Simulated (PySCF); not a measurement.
PySCF was given this input:
```python
from pyscf import gto, scf, dft, solvent

mol = gto.M(
    atom='''
Si    0.072890   -0.051670    0.942971
Cl    1.187203   -1.081357   -0.422780
S    -1.201735    1.095066   -0.410256
H    -1.975149    1.585394    0.549774
''',
    basis='6-31g',
    charge=0,
    spin=0,
    verbose=4,
)

mf = dft.RKS(mol)
mf.xc = 'pbe0'
mf = mf.PCM()
mf.with_solvent.method = 'IEF-PCM'
mf.with_solvent.eps = 46.826
mf.kernel()
```

**Question.** What does this run give for the Mulliken (on the basis functions themselves) charges in atom order, total energy, number of basis functions, HOMO energy?

**Answer.** 
* **Mulliken (on the basis functions themselves) charges in atom order**: Si1 0.55, Cl2 -0.33, S3 -0.37, H4 0.16
* **total energy**: -1147.9869 Eh
* **number of basis functions**: 41
* **HOMO energy**: -7.26 eV
